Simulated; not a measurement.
The numbers below are computed, except where a source is named.
Ce, 58 electrons, occupied as [Xe] 4f1 5d1 5f2 (not the ground configuration). Level of theory: scalar-relativistic Kohn-Sham, PBE, spin-polarised, spherical densities, point nucleus; open shells are filled with parallel spins first (spin-orbit coupling, left out, can overturn this in heavy ions) (a radial shooting solver on a logarithmic mesh with Libxc functionals).

X-ray form factor f0, the Fourier transform of the density (f0(0) = 58):

sin(theta)/lambda (1/angstrom)  f0 (electrons)
0.05                                    55.282
0.1                                     52.852
0.15                                    49.768
0.2                                     46.363
0.25                                    43.068
0.3                                     40.079
0.4                                     35.112
0.5                                     31.151
0.6                                     27.797
0.8                                     22.467
1                                       18.864
1.25                                    15.965
1.5                                     13.739
2                                        9.835

The run behind this took 0.46 s (wall time) on one thread (processor not recorded).
